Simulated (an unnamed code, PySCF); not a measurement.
Series diradicals and antiaromatic rings, computed as singlets and as triplets. All species are isolated molecules in the gas phase. One relaxed conformer stands for each flexible species; it need not be the lowest. Strings in code marks are SMILES.

Quantity: adiabatic spin-state energy, in kcal/mol. HF references are unrestricted for open shells and restricted for singlets. The restricted reference of `C1=CC=C1`, `[CH2]S[CH2]` and `B1C=CC=C1` is unstable towards unrestricted orbitals.

Level 1: frozen-core CCSD(T)/6-31g // B3LYP-D3(BJ)/def2-TZVP (unnamed code)
Level 2: PBE-D3(BJ)/def2-TZVP // B3LYP-D3(BJ)/def2-TZVP (PySCF)
Level 3: B3LYP/3-21G // B3LYP-D3(BJ)/def2-TZVP (PySCF)
Level 4: BP86/6-31G* // B3LYP-D3(BJ)/def2-TZVP (PySCF)

```csv
species,level 1,level 2,level 3,level 4
`[CH2]S[CH2]`: multiplicity 3 minus multiplicity 1,6.72,29.9,8.72,25.0
`B1C=CC=C1`: multiplicity 3 minus multiplicity 1,23.4,18.0,19.0,17.5
`C1=CC=C1`: multiplicity 3 minus multiplicity 1,14.7,5.32,8.44,4.86
```
